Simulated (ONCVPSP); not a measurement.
**Configuration tests for Ra (Z = 88) (ONCV)**

* Element: Ra
* Generator: ONCVPSP 4.0.1
* Type: optimised norm-conserving Vanderbilt (ONCV)
* Functional: LDA (Perdew-Wang 92)
* Relativity: fully relativistic
* Frozen core: [Xe] 4f14 5d10
* Valence charge: 10
* Reference configuration: 6s2 6p6 7s1.5 (charge +0.5)
* Partial waves: 6s+7s: rc 3.05 bohr, ncon 4, nbas 8, qcut 3.7 1/bohr, 2 projectors; 6p: rc 2.20 bohr, ncon 4, nbas 9, qcut 4.4 1/bohr, 2 projectors, debl 2.3 Ha; d scattering state at 0.32 Ha: rc 2.80 bohr, ncon 4, nbas 7, qcut 3.6 1/bohr, 1 projector
* Local potential: polynomial inside 1.35 bohr (lpopt 4, dvloc0 0 Ha)
* Core correction: Teter function, fcfact 2.75, rcfact 1.2

Open shells are filled in proportion to 2j + 1.

In the d channel the program set the typed energies aside and used 0.050 Ha (j = l + 1/2; the other j can differ).

Energies are relative to the spin-unpolarised reference configuration 6s2 6p6 7s1.5; without spin polarisation the order of configurations can differ from experiment.

```json
{"valence configuration": "6s2 6p6 7s1", "charge": "+1", "ΔE all-electron (eV)": "3.384", "error AE − PS (meV)": "-0.3"}
{"valence configuration": "6s2 6p6 7s0", "charge": "+2", "ΔE all-electron (eV)": "13.720", "error AE − PS (meV)": "-3.6"}
```

Q: What are ΔE and the potential's error for 6s2 6p6 7s2?

A: ΔE = -2.251 eV all-electron; the error (AE − PS) is -0.2 meV.

Q: What are ΔE and the potential's error for 6s2 6p6 6d1 7s1?

A: ΔE = -0.245 eV all-electron; the error (AE − PS) is +6.7 meV.

Note: ghosts flagged at negative energy: s at -20.8 eV; GHOST(+) flagged for d5/2 at 26.1 eV, p3/2 at 77.9 eV, p1/2 at 105.2 eV. A true bound ghost makes a file unfit for plane-wave use.

Time and hardware: the ONCVPSP run behind this needed 5.1 s of wall time on one thread (processor not recorded).
